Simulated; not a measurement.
Worked example: the step energy

An elementary step of CH$_{5}$BF$_{3}$N, singlet (BF₃ ([F][B]([F])[F]) + CH₅N ([CH3][NH2]) → CH₄BF₂N ([CH3][NH][B]([F])[F]) + HF; B–F, H–N broken or loosened, B–N, F–H formed or tightened). “Start” and “end” are the PBE0-D4/def2-TZVP structures reached by relaxing down either side of its saddle point, with the molecules still in contact.

Computed with an electronic-structure code (basis: def2-TZVPP and def2-QZVPP); correlated methods freeze the cores.

Energies in eV:

| quantity | end | start |
| --- | --- | --- |
| Hartree–Fock, triple zeta (X = 3) | -11390.42653 | -11391.59597 |
| Hartree–Fock, quadruple zeta (X = 4) | -11390.94573 | -11392.09857 |
| MP2 correlation, X = 3 | -34.01467 | -34.00341 |
| MP2 correlation, X = 4 | -36.93627 | -36.91177 |
| CCSD(T) correlation, X = 3 | -35.73310 | -35.75605 |

Question: Work out the step energy at the basis limit: extrapolate Hartree–Fock as E(X) = E∞ + A exp(−7.88 √X) and the MP2 correlation as E(X) = E∞ + B X^−2.97 (the exponents that Neese and Valeev fitted for def2-TZVPP and QZVPP), then add CCSD(T) − MP2 in triple zeta.

Answer: Each step is linear, so take the differences first (end − start): Hartree–Fock 1.16944 (X = 3) and 1.15284 (X = 4); MP2 correlation -0.01126 and -0.02450; CCSD(T) correlation 0.02295.
Two points give E∞ = E(4) + w [E(4) − E(3)], with w = 1/(exp(7.88 (2 − √3)) − 1) = 0.1377 for Hartree–Fock and w = 1/((4/3)^2.97 − 1) = 0.7407 for the correlation.
Hartree–Fock: 1.15284 + 0.1377 × (-0.01660) = 1.1506 eV.
MP2 correlation: -0.02450 + 0.7407 × (-0.01324) = -0.0343 eV.
CCSD(T) − MP2: 0.02295 − (-0.01126) = 0.0342 eV.
Sum: 1.1506 + (-0.0343) + 0.0342 = 1.1505 eV, or 26.53 kcal/mol. Plain CCSD(T) in triple zeta gives 1.1924 eV, so the larger basis shifts the result by -0.0419 eV.

The T1 diagnostic stays at or below 0.012.

The step is the kind of exchange with an N–H group that builds nitride films in atomic layer and chemical vapour deposition.

Labels in which every atom is bracketed show which atoms are joined, not bond orders.

For scale, one of the runs: CCSD(T)/def2-TZVPP, 256 basis functions, launched by `dft run in.yaml --threads 8 --pin off --events-out ev --progress --plain --max-ram 19148MiB`. The run took 2.4 min on 8 CPU threads of an Arm Neoverse V2 (shared host), with 6.7 GiB of host memory at its peak.
